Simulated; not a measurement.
A set of 12 reactions (isomerisation), with CCSD(T)/CBS values in kJ/mol:

```csv
reaction,ΔE
`C[B]([GaH2])CO` → `B[CH]([GaH2])CO`,-30.8
`C[CH]([AlH2])CO` → `C[CH2][Al]([CH3])[OH]`,-281.1
`C#[C][GeH]([CH3])[CH3]` → `C=[CH][GeH2][CH]=C`,33.1
`CC(C)=C=S` → `C1=CSCC1`,-67.9
`OC/C(F)=C/Cl` → `FC1(Cl)COC1`,33.2
`CCCO[SiH3]` → `CC([SiH3])CO`,99.1
`B[SiH](O)OC` → `BOCO[SiH3]`,-8.6
`Cc1ccon1` → `N#CCC1CO1`,16.9
`C[O][Al]([SH])[Br]` → `O[CH2][Al]([SH])[Br]`,153.1
`O=C[O][GeH3]` → `[OH][GeH]1[CH2][O]1`,94.4
`OB(Cl)C[SiH3]` → `CB(Cl)O[SiH3]`,-79.1
`BN([SiH3])[SiH2]C` → `CN([SiH3])B[SiH3]`,143.4
```

Program: an electronic-structure code. Geometries: PBE0-D4/def2-TZVP. ΔE: electronic, gas phase. CCSD(T)/CBS is the MP2 limit (def2-TZVPP, def2-QZVPP) plus CCSD(T) − MP2 in def2-TZVPP, frozen cores. Functionals use def2-TZVPP. B3LYP here is the variant with VWN-RPA as its local correlation; programs differ in this. For Br, Ga, Ge outer-core shells are correlated without core-valence functions, which leaves a few kJ/mol of doubt a bond. Scalar relativity is left out up to krypton. Each species was taken in one conformer, which may not be the lowest. Close contacts that the SMILES don't draw, and that count in the energies: O···Ga 2.33 Å in `C[B]([GaH2])CO`; O···Ga 2.13 Å in `B[CH]([GaH2])CO`.

Task: Give the mean, mean absolute and largest difference (level minus CCSD(T)/CBS, kJ/mol) for: PBE-D4, r2SCAN-D4, PBE0-D4, B3LYP-D4, B2PLYP, PBE, PBE0, B3LYP, MP2/def2-TZVPP, CCSD/def2-TZVPP, CCSD(T)/def2-TZVPP, HF/def2-QZVPP, SCS-MP2/def2-QZVPP, CCSD/CBS(def2). (An estimate is asked.)

Result: Computed: 
```csv
level,mean,mean absolute,largest
PBE-D4,1.8,13.0,31.7
r2SCAN-D4,3.9,7.0,25.6
PBE0-D4,0.9,9.6,23.0
B3LYP-D4,4.6,9.2,23.5
B2PLYP,4.2,6.7,19.5
PBE,2.4,12.4,28.9
PBE0,1.3,8.6,20.7
B3LYP,5.6,10.2,27.3
MP2/def2-TZVPP,1.0,6.0,20.7
CCSD/def2-TZVPP,0.6,4.8,-16.6
CCSD(T)/def2-TZVPP,0.6,4.0,11.3
HF/def2-QZVPP,6.5,18.4,58.2
SCS-MP2/def2-QZVPP,0.6,6.4,-16.1
CCSD/CBS(def2),0.0,3.1,-11.7
```

The largest T1 diagnostic in the set is 0.015, for `Cc1ccon1` (customary mark 0.02).

CCSD(T)/CBS is a level of theory with its own doubt, and the functionals carry their triple-zeta basis error, so these figures describe this set and don't rank the functionals.

Wall times of runs on species here (8 to 15 atoms): PBE-D4/def2-TZVPP single point (24 runs), 0.9 to 17 s each on 2 to 4 threads, plus one NVIDIA H100 GPU for 4 of the runs; B3LYP-D4/def2-TZVPP single point (24 runs), 1.6 to 12 s each on 2 to 4 threads, plus one NVIDIA H100 GPU for 4 of the runs; PBE0-D4/def2-TZVP relaxation (24 runs), 6.5 s to 2.1 min each on 2 to 4 threads, plus one NVIDIA H100 GPU for 4 of the runs; PBE0-D4/def2-TZVP vibrational analysis (13 runs), 85 s to 3.2 min each on 2 to 4 threads, plus one NVIDIA H100 GPU for 2 of the runs. They ran on various AMD EPYC, Arm Neoverse and Intel Xeon processors (where recorded). Some hosts and some GPUs were shared, and the program was a development build.
